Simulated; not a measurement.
The same ligand exchange along the group Mg, Zn, Cd.

Gas-phase electronic energies from the program, PBE0-D4/def2-TZVP geometries. CBS: MP2 limit from def2 TZ/QZ plus the TZ coupled-cluster correction, frozen cores. This one scheme is used for every species. DFT in def2-TZVPP. def2 core potentials past Kr. For Br, Cd, Mg outer-core shells are correlated without core-valence functions, which leaves a few kJ/mol of doubt a bond. Scalar relativity is left out up to krypton.

```csv
reaction,revPBE-D4 (kJ/mol),CCSD(T)/CBS(def2) (kJ/mol)
`[Br][Mg][Br]` + H–F → `[F][Mg][Br]` + HBr,25,33
`[Br][Zn][Br]` + H–F → `[F][Zn][Br]` + HBr,75,85
`[Br][Cd][Br]` + H–F → `[F][Cd][Br]` + HBr,99,115
```

Largest T1 diagnostic: 0.014, for `[F][Cd][Br]`.

Wall times of runs on species here: PBE0-D4/def2-TZVP vibrational analysis (8 runs), 1.2 to 51 s each. They ran on 2 to 4 threads of various AMD EPYC and Arm Neoverse processors (where recorded). Some shared hosts; development build.
